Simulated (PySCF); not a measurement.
Correlation energy of Be (beryllium, neutral)

[He] 2s1 3s1, high-spin 3S determinant (an excited configuration). All numbers are calculated (PySCF 2.14, no relativity, point nucleus, in dyall-av3z (15s9p4d2f, 76 functions)). Frozen: 1s2; 2 electrons correlated; the 10 highest virtual orbitals of each spin left out.

With two correlated electrons CCSD is exact within the correlated space (frozen core and kept virtual orbitals).

| level | correlation energy (mhartree) |
| --- | --- |
| CCSD | -5.05 |

Diagnostics: T1 = 0.018, D1 = 0.0358, largest double amplitude 0.063.

Q: Is a single reference adequate?

A: Yes: T1 lies below 0.03 and no double amplitude reaches 0.07.

Timing: the PySCF run behind this took 3 s on one thread of Arm Neoverse V2. The host was shared, so the time is rough. Work shared with other runs, such as the integrals, isn't counted.
